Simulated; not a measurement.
`[F][Al]([SiH3])[SH]` + `NCO[SiH3]` → `[F][Al]([SH])[O][SiH3]` + `NC[SiH3]`  (redistribution)

Calculated with an electronic-structure code (gas phase, PBE0-D4/def2-TZVP geometries, no zero-point term in ΔE). CBS: MP2 limit from def2 TZ/QZ plus the TZ coupled-cluster correction, frozen cores. Functionals use def2-TZVPP. B3LYP here is the variant with VWN-RPA as its local correlation; programs differ in this. HSE06 is defined as in plane-wave codes. One conformer a species, not always the lowest.

```json
{"level": "LDA (SPW92)", "ΔE (kJ/mol)": "-152.5", "difference from CCSD(T)/CBS": "36.5"}
{"level": "PBE-D4", "ΔE (kJ/mol)": "-155.5", "difference from CCSD(T)/CBS": "33.5"}
{"level": "revPBE-D4", "ΔE (kJ/mol)": "-157.8", "difference from CCSD(T)/CBS": "31.2"}
{"level": "BLYP-D4", "ΔE (kJ/mol)": "-173.7", "difference from CCSD(T)/CBS": "15.3"}
{"level": "r2SCAN-D4", "ΔE (kJ/mol)": "-178.5", "difference from CCSD(T)/CBS": "10.5"}
{"level": "B97M-V", "ΔE (kJ/mol)": "-179.4", "difference from CCSD(T)/CBS": "9.6"}
{"level": "PBE0-D4", "ΔE (kJ/mol)": "-166.7", "difference from CCSD(T)/CBS": "22.3"}
{"level": "B3LYP-D4", "ΔE (kJ/mol)": "-181.1", "difference from CCSD(T)/CBS": "7.9"}
{"level": "r2SCANh-D4", "ΔE (kJ/mol)": "-180.7", "difference from CCSD(T)/CBS": "8.3"}
{"level": "r2SCAN0-D4", "ΔE (kJ/mol)": "-183.6", "difference from CCSD(T)/CBS": "5.4"}
{"level": "BHLYP-D4", "ΔE (kJ/mol)": "-191.5", "difference from CCSD(T)/CBS": "-2.5"}
{"level": "ωB97X-V", "ΔE (kJ/mol)": "-177.5", "difference from CCSD(T)/CBS": "11.5"}
{"level": "B2PLYP", "ΔE (kJ/mol)": "-187.3", "difference from CCSD(T)/CBS": "1.7"}
{"level": "PBE-QIDH", "ΔE (kJ/mol)": "-182.8", "difference from CCSD(T)/CBS": "6.2"}
{"level": "PBE", "ΔE (kJ/mol)": "-154.2", "difference from CCSD(T)/CBS": "34.8"}
{"level": "revPBE", "ΔE (kJ/mol)": "-154.3", "difference from CCSD(T)/CBS": "34.7"}
{"level": "BLYP", "ΔE (kJ/mol)": "-170.7", "difference from CCSD(T)/CBS": "18.3"}
{"level": "r2SCAN", "ΔE (kJ/mol)": "-178.2", "difference from CCSD(T)/CBS": "10.8"}
{"level": "PBE0", "ΔE (kJ/mol)": "-165.6", "difference from CCSD(T)/CBS": "23.4"}
{"level": "B3LYP", "ΔE (kJ/mol)": "-178.9", "difference from CCSD(T)/CBS": "10.1"}
{"level": "r2SCANh", "ΔE (kJ/mol)": "-180.4", "difference from CCSD(T)/CBS": "8.6"}
{"level": "r2SCAN0", "ΔE (kJ/mol)": "-183.2", "difference from CCSD(T)/CBS": "5.8"}
{"level": "HSE06", "ΔE (kJ/mol)": "-165.2", "difference from CCSD(T)/CBS": "23.8"}
{"level": "BHLYP", "ΔE (kJ/mol)": "-190.0", "difference from CCSD(T)/CBS": "-1.0"}
{"level": "LC-ωPBE", "ΔE (kJ/mol)": "-178.9", "difference from CCSD(T)/CBS": "10.1"}
{"level": "RPA@PBE/def2-TZVPP", "ΔE (kJ/mol)": "-179.7", "difference from CCSD(T)/CBS": "9.3"}
{"level": "HF/def2-SVP", "ΔE (kJ/mol)": "-183.0", "difference from CCSD(T)/CBS": "6.0"}
{"level": "MP2/def2-SVP", "ΔE (kJ/mol)": "-183.1", "difference from CCSD(T)/CBS": "5.9"}
{"level": "CCSD/def2-SVP", "ΔE (kJ/mol)": "-173.0", "difference from CCSD(T)/CBS": "16.0"}
{"level": "CCSD(T)/def2-SVP", "ΔE (kJ/mol)": "-169.2", "difference from CCSD(T)/CBS": "19.8"}
{"level": "HF/def2-TZVPP", "ΔE (kJ/mol)": "-196.5", "difference from CCSD(T)/CBS": "-7.5"}
{"level": "MP2/def2-TZVPP", "ΔE (kJ/mol)": "-199.2", "difference from CCSD(T)/CBS": "-10.2"}
{"level": "SCS-MP2/def2-TZVPP", "ΔE (kJ/mol)": "-197.3", "difference from CCSD(T)/CBS": "-8.3"}
{"level": "CCSD/def2-TZVPP", "ΔE (kJ/mol)": "-188.9", "difference from CCSD(T)/CBS": "0.1"}
{"level": "CCSD(T)/def2-TZVPP", "ΔE (kJ/mol)": "-185.3", "difference from CCSD(T)/CBS": "3.7"}
{"level": "MP2/def2-QZVPP", "ΔE (kJ/mol)": "-202.3", "difference from CCSD(T)/CBS": "-13.3"}
{"level": "SCS-MP2/def2-QZVPP", "ΔE (kJ/mol)": "-200.6", "difference from CCSD(T)/CBS": "-11.6"}
{"level": "HF/CBS(def2)", "ΔE (kJ/mol)": "-199.9", "difference from CCSD(T)/CBS": "-10.9"}
{"level": "MP2/CBS(def2)", "ΔE (kJ/mol)": "-202.8", "difference from CCSD(T)/CBS": "-13.8"}
{"level": "CCSD/CBS(def2)", "ΔE (kJ/mol)": "-192.6", "difference from CCSD(T)/CBS": "-3.6"}
{"level": "CCSD(T)/CBS", "ΔE (kJ/mol)": "-189.0", "difference from CCSD(T)/CBS": "0"}
```

Largest T1 diagnostic among the species: 0.013.

At CCSD(T), def2-SVP lies +19.8 kJ/mol from the extrapolated value and def2-TZVPP +3.7 kJ/mol. From BLYP to BHLYP (50 % exact exchange), in def2-TZVPP and without D4, ΔE moves by −19.4 kJ/mol. Leaving LDA and LC-ωPBE aside and taking each functional with its dispersion term where it has one, the values spread over 36.0 kJ/mol, from BHLYP-D4 to PBE-D4.

CCSD(T)/CBS has its own doubt, a few kJ/mol and more with outer-core shells, so smaller differences from it don't rank the levels.

Wall-clock times of runs on species here (8 to 11 atoms): BLYP-D4/def2-TZVPP single point (4 runs), 1.1 to 2.4 s each; LC-wPBE/def2-TZVPP single point (4 runs), 1.4 to 3.1 s each; BHLYP-D4/def2-TZVPP single point (4 runs), 1.6 to 3.4 s each; r2SCAN0-D4/def2-TZVPP single point (4 runs), 2.6 to 6 s each; MP2/def2-QZVPP single point (4 runs), 8 to 26 s each; PBE0-D4/def2-TZVP vibrational analysis (4 runs), 56 s to 2.6 min each. They ran on 2 to 4 threads of various AMD EPYC and Arm Neoverse processors. The hosts were shared, so the times are rough. The program was a development build.
